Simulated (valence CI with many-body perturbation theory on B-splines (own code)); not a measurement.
Results of a calculation; reference values are marked as such.
# Bh⁶⁶⁺: what each term of the Hamiltonian does

Method: valence CI with perturbative core correlation (CI+MBPT): five valence electrons over a frozen Dirac-Fock core [Kr], radial functions for each j: 7 s, 7 p, 8 d, 6 f, 4 g, 1 h, with the one-electron correlation potential Σ1 (screened to all orders), the two-electron term Σ2, the three-electron term Σ3, Breit, model QED; selected single and double excitations, second order for the rest (own B-spline code, finite nucleus).

No measured spectrum was set against this ion. As an estimate, large intervals hold to a few tenths of a per cent, small ones and those within an open d or f shell to about a per cent. The list stops below the first excitations out of the core. Only levels of the ground parity were solved; by the run's estimate the other parity begins above the list, which can be wrong where configurations are misplaced.

Each rung adds one term. CI alone is the Dirac-Coulomb CI over the frozen core; QED comes last and gives the full result, which names the levels. Energies are above (4d3/2^4 4d5/2) J=5/2 on the same rung, in eV.

Levels are named by their leading jj configuration (3d3/2^4 stands for four electrons in 3d with j = 3/2), which in mixed levels can hold well under half, so a name can repeat and another be missing. Letters in brackets count levels of one name in rising energy.

| Level | CI alone |
| --- | --- |
| (4d3/2^3 4d5/2^2) J=5/2 [a] | 116.32 |
| (4d3/2^3 4d5/2^2) J=7/2 [a] | 124.22 |
| (4d3/2^3 4d5/2^2) J=3/2 [a] | 125.03 |
| (4d3/2^3 4d5/2^2) J=11/2 | 126.42 |
| (4d3/2^3 4d5/2^2) J=9/2 | 129.65 |
| (4d3/2^3 4d5/2^2) J=5/2 [b] | 131.97 |
| (4d3/2^3 4d5/2^2) J=7/2 [b] | 134.75 |
| (4d3/2^3 4d5/2^2) J=1/2 | 135.19 |
| (4d3/2^3 4d5/2^2) J=3/2 [b] | 146.90 |

(1) What do these energies become with core correlation, Breit and QED?

(2) How does the ionisation energy move along the ladder, and which term matters most?

## Answers

(1) (4d3/2^3 4d5/2^2) J=5/2 [a] 115.65 (-0.666); (4d3/2^3 4d5/2^2) J=7/2 [a] 122.88 (-1.332); (4d3/2^3 4d5/2^2) J=3/2 [a] 124.19 (-0.841); (4d3/2^3 4d5/2^2) J=11/2 124.27 (-2.150); (4d3/2^3 4d5/2^2) J=9/2 127.80 (-1.851); (4d3/2^3 4d5/2^2) J=5/2 [b] 130.48 (-1.491); (4d3/2^3 4d5/2^2) J=7/2 [b] 132.95 (-1.794); (4d3/2^3 4d5/2^2) J=1/2 133.91 (-1.274); (4d3/2^3 4d5/2^2) J=3/2 [b] 145.77 (-1.131).

(2) CI alone 4661.9, + Σ1 4664.9, + Σ2 4669.0, + Σ3 4668.9, + Breit 4665.8, + QED 4665.9 eV. The largest step is Σ2, 4.2 eV. NIST lists 4660 ± 40 eV (theoretical).

Run time: the calculation behind this needed 2.6 min on one thread of Arm Neoverse V1. The host was shared with other jobs.
